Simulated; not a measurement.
The gradient vanishes at this geometry of [HfOCl]+ (point group C∞v).

```xyz
3

Hf     0.0000     0.0000     0.2204
O      0.0000     0.0000     1.9602
Cl     0.0000     0.0000    -2.1805
```
Charge +1, spin multiplicity 1.

### Question
Is this stationary point a minimum or a saddle point for PBE/def2-TZVP with def2 ECPs, restricted? Give the evidence from the Hessian.

### Answer
Saddle of order 2, 190i, 190i cm⁻¹. Vibrational wavenumbers (cm⁻¹): 190i, 190i, 358, 945. The lowest imaginary mode moves mainly O2. Stepping along it and relaxing lowers the energy by 33.0 kcal/mol: the bonds are kept, in a shape that is bent, 105° (that point against this one: Cl–Hf 2.28 against 2.40 Å; sorted bond angles differing by up to 75°), and the point group is then Cs (minimum). Spin–orbit coupling is left out, which matters for heavy atoms.
